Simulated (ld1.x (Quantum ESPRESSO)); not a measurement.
## Po (Z = 84): excitation energies, all-electron against TM

Po (Z = 84), norm-conserving Troullier–Martins (Kleinman–Bylander form), made with ld1.x (Quantum ESPRESSO) 7.5 (PBE, fully relativistic). Core [Xe] 4f14 5d10, reference 6s1.5 6p4.5. Waves: 6s (bound): rc 1.45 bohr; 6p (bound): rc 1.90 bohr; 6d channel at -0.15 Ry: rc 1.85 bohr. Local part: the d channel. Core correction: a·sin(br)/r model core, default radius (core density twice the valence density).

Open shells are filled in proportion to 2j + 1 (rel_dist='average').

Energies are relative to the spin-unpolarised reference configuration 6s1.5 6p4.5; without spin polarisation the order of configurations can differ from experiment. The d channel is local and has no spin–orbit splitting in the pseudo-atom.

```json
{"valence configuration": "6s2 6p4", "charge": "0", "ΔE all-electron (eV)": "-5.546", "error AE − PS (meV)": "-8.4"}
{"valence configuration": "6s2 6p3", "charge": "+1", "ΔE all-electron (eV)": "3.840", "error AE − PS (meV)": "-6.3"}
{"valence configuration": "6s2 6p2", "charge": "+2", "ΔE all-electron (eV)": "21.037", "error AE − PS (meV)": "-36"}
{"valence configuration": "6s0 6p6", "charge": "0", "ΔE all-electron (eV)": "17.096", "error AE − PS (meV)": "-76"}
{"valence configuration": "6s1 6p4", "charge": "+1", "ΔE all-electron (eV)": "15.705", "error AE − PS (meV)": "-27"}
{"valence configuration": "6s2 6p4.3", "charge": "-0.3", "ΔE all-electron (eV)": "-6.983", "error AE − PS (meV)": "-10"}
{"valence configuration": "6s2 6p0", "charge": "+4", "ΔE all-electron (eV)": "81.668", "error AE − PS (meV)": "-398"}
```

Note: ghost states, extra bound levels that the all-electron valence spectrum of the same l lacks: s at -1015.2 eV, p3/2 at -457.7 eV, p1/2 at -447.9 eV. A true bound ghost makes a file unfit for plane-wave use.

Run time: the run behind this took 2.3 s (wall time) on one thread (processor not recorded).
